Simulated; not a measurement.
Values are calculated unless marked as measured or tabulated.
Task: Rg, 111 electrons, occupied as [Rn] 5f14 6d10 7s1 (a chosen configuration; the ground configuration is not known). Level of theory: scalar-relativistic Kohn-Sham, LDA (Slater exchange, VWN5 correlation), spin-polarised, spherical densities, point nucleus; open shells are filled with parallel spins first (spin-orbit coupling, left out, can overturn this in heavy ions); hard spherical wall at 12 bohr (a radial shooting solver on a logarithmic mesh with Libxc functionals). Some entries of the table are withheld. Estimate them.

| orbital | occ. | eigenvalue (eV) | <1/r> (bohr^-1) |
|---|---|---|---|
| 1s up | 1 | -188809.1 | 187.4 |
| 1s down | 1 | -188809.1 | 187.4 |
| 2s up | 1 | -38272.54 | 44.04 |
| 2s down | 1 | -38272.53 | 44.04 |
| 2p up | 3 | -28719.22 | 30.98 |
| 2p down | 3 | -28719.22 | 30.98 |
| 3s up | 1 | -10217.25 | 15.63 |
| 3s down | 1 | -10217.24 | 15.63 |
| 3p up | 3 | -7671.483 | 12.12 |
| 3p down | 3 | -7671.475 | 12.12 |
| 3d up | 5 | -6141.374 | 10.92 |
| 3d down | 5 | -6141.367 | 10.92 |
| 4s up | 1 | -2895.535 | 6.813 |
| 4s down | 1 | -2895.525 | 6.813 |
| 4p up | 3 | -2073.942 | 5.498 |
| 4p down | 3 | -2073.930 | 5.498 |
| 4d up | 5 | -1492.017 | 4.921 |
| 4d down | 5 | -1492.005 | 4.921 |
| 4f up | 7 | -947.0464 | 4.564 |
| 4f down | 7 | -947.0351 | 4.564 |
| 5s up | 1 | -739.5943 | 3.220 |
| 5s down | 1 | -739.5783 | 3.220 |
| 5p up | 3 | -466.9151 | 2.615 |
| 5p down | 3 | -466.8950 | 2.615 |
| 5d up | 5 | -256.0457 | 2.228 |
| 5d down | 5 | -256.0196 | 2.228 |
| 6s up | 1 | -127.9224 | 1.448 |
| 6s down | 1 | -127.8807 | 1.448 |
| 5f up | 7 | -63.1852 | 1.779 |
| 5f down | 7 | -63.1510 | 1.779 |
| 6p up | 3 | -56.4309 | 1.098 |
| 6p down | 3 | -56.3319 | 1.099 |
| 7s up | 1 | -9.0086 | 0.4989 |
| 7s down | 0 | -8.5017 | 0.4983 |
| 6d up | 5 | -6.7379 | 0.7011 |
| 6d down | 5 | -6.3981 | 0.7054 |
| 7p up | 0 | (1) | 0.2805 |
| 7p down | 0 | (2) | 0.2698 |
| 7d up | 0 | (3) | 0.1618 |
| 7d down | 0 | (4) | 0.1596 |
| 6f up | 0 | 3.8916 | 0.1371 |
| 6f down | 0 | 3.9229 | 0.1360 |

Result: 
(1) 7p up eigenvalue (eV): -0.9849
(2) 7p down eigenvalue (eV): -0.6901
(3) 7d up eigenvalue (eV): 2.2563
(4) 7d down eigenvalue (eV): 2.3045

Run time: the run behind this took 0.54 s of wall time on one thread of Arm Neoverse N1. The host was shared, so the time is rough.
